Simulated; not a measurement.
Task: Es4+, configuration [Rn] 5f9. All-electron calculation, Dirac Kohn-Sham, BLYP, spin-unpolarised, spherical densities, point nucleus; open shells fill j = l - 1/2 first. Program: a radial shooting solver on a logarithmic mesh with Libxc functionals. Some entries of the table are withheld. Estimate them.

orbital,occ.,eigenvalue (hartree),r(max) (bohr)
1s1/2,2,(1),0.007033
2s1/2,2,-983.1427,0.04315
2p1/2,2,-949.7041,0.03011
2p3/2,4,-745.4193,0.04002
3s1/2,2,-255.0811,0.1224
3p1/2,2,-239.9867,0.1128
3p3/2,4,-192.0069,0.1323
3d3/2,4,(2),0.1011
3d5/2,6,(3),0.1062
4s1/2,2,-68.92254,0.2716
4p1/2,2,(4),0.2670
4p3/2,4,(5),0.3039
4d3/2,4,-38.31046,0.2906
4d5/2,6,-36.00038,0.3008
4f5/2,6,-21.87296,0.2515
4f7/2,8,-21.23544,0.2559
5s1/2,2,-17.09384,0.5536
5p1/2,2,-14.26499,0.5656
5p3/2,4,-10.92643,0.6393
5d3/2,4,-6.83356,0.6776
5d5/2,6,-6.33663,0.7006
6s1/2,2,-3.74320,1.152
6p1/2,2,-2.87401,1.242
6p3/2,4,-2.29507,1.437
5f5/2,6,-1.85539,0.8289
5f7/2,3,-1.78140,0.8452

Result: 
(1) 1s1/2 eigenvalue (hartree): -5109.249
(2) 3d3/2 eigenvalue (hartree): -169.0282
(3) 3d5/2 eigenvalue (hartree): -159.7562
(4) 4p1/2 eigenvalue (hartree): -61.99923
(5) 4p3/2 eigenvalue (hartree): -49.03205

Run time: the calculation behind this took 0.19 s on one thread (processor not recorded).
